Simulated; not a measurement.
Reactions of C₅H₁₂S, SMILES `CC(C)(C)CS`.

Program: an electronic-structure code. Geometries: PBE0-D4/def2-TZVP. ΔE: electronic, gas phase. CCSD(T)/CBS adds triple-zeta CCSD(T) − MP2 to the extrapolated MP2 energy (def2 sets, frozen cores). This one scheme is used for every species. DFT in def2-TZVPP. Triplets are unrestricted, without spin–orbit coupling. Elements past krypton have def2 core potentials. For Te, W outer-core shells are correlated without core-valence functions, which leaves a few kJ/mol of doubt a bond. One conformer a species, not always the lowest.

| reaction | PBE-D4 (kJ/mol) | B2PLYP (kJ/mol) | CCSD(T)/CBS(def2) (kJ/mol) |
| --- | --- | --- | --- |
| `CC(C)(C)CS` + `[NH2][W]([OH])(=[S])=[S]` → `C[O][W]([NH2])(=[S])=[S]` + `CC(C)CS` | 44 | 40 | 53 |
| `CC(C)(C)CS` + H₂ → `CC(C)CS` + CH₄ | -61 | -71 | -58 |
| `CC(C)(C)CS` + CH₃SH → `CSCS` + `CC(C)C` | 1 | 3 | 11 |
| `CC(C)(C)CS` → CH₃SH + isobutene | 98 | 80 | 103 |
| `CC(C)(C)CS` + H₂Te → `SC[TeH]` + `CC(C)C` | 6 | 4 | 9 |
| `CC(C)(C)CS` → `[CH2]` (triplet) + `CC(C)CS` | 446 | 429 | 445 |
| `CC(C)(C)CS` + `CCCCC` → `CCCCCC` + `CC(C)CS` | 9 | 9 | 12 |
| `CC(C)(C)CS` + H₂ → `CC(C)(C)C` + H₂S | -64 | -77 | -68 |
| `CC(C)(C)CS` + `CCCCS` → `CCCCSC` + `CC(C)CS` | 6 | 9 | 14 |
| `CC(C)(C)CS` → `CCCCSC` | 11 | 12 | 20 |

Largest T1 diagnostic: 0.022, for `[NH2][W]([OH])(=[S])=[S]`.

Wall-clock times of runs on species here (2 to 20 atoms): PBE0-D4/def2-TZVPP single point (19 runs), 0.05 to 17 s each on 2 to 8 threads, plus one NVIDIA H100 GPU for 6 of the runs; PBE0-D4/def2-TZVP vibrational analysis (13 runs), 0.15 s to 4.7 min each on 2 to 8 threads. They ran on various AMD EPYC, Arm Neoverse and Intel Xeon processors (where recorded). Some hosts and some GPUs were shared, and the program was a development build.
